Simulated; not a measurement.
The structure below was handed to an optimiser as a first guess. Diboron tetrafluoride (intended: SMILES FB(F)B(F)F), every atom displaced at random, sigma 0.30 A.

```xyz
6

F     -1.5981    -1.0914     0.5648
B     -0.7385     0.2181    -0.0053
F     -1.5089     0.6340    -0.6003
B      0.4722     0.3580     0.1743
F      1.7476    -1.0888    -0.6751
F      1.6258     0.9701     0.5416
```
Charge 0, spin multiplicity 1.

Question: What does the optimisation end at, by B3LYP (VWN5)/def2-TZVP, restricted?

Answer: After 17 energy evaluations the energy has fallen by 1177.9 kJ/mol and the intended bonds are there. Against the start: Newly counted as bonds: B4–F5 (2.11 → 1.32 Å). The end point (D2d): very flat minimum (lowest mode 13 cm⁻¹; its symmetry is not resolved).

Final geometry:
Bonds (Å): F1–B2 1.323, B2–F3 1.323, B2–B4 1.720, B4–F5 1.323, B4–F6 1.323; angles (°): F1–B2–F3 116.8, F1–B2–B4 121.6, F3–B2–B4 121.6, B2–B4–F5 121.5, B2–B4–F6 121.6, F5–B4–F6 116.8.

Bonds are judged by distance (1.2 times the sum of covalent radii, 1.32 for bridging hydrogen, 1.5 where pieces are held stiffly; atoms across a flat four-ring of two O, N, S or halogen bridges, and doubly bridged s-block atoms, are not joined).
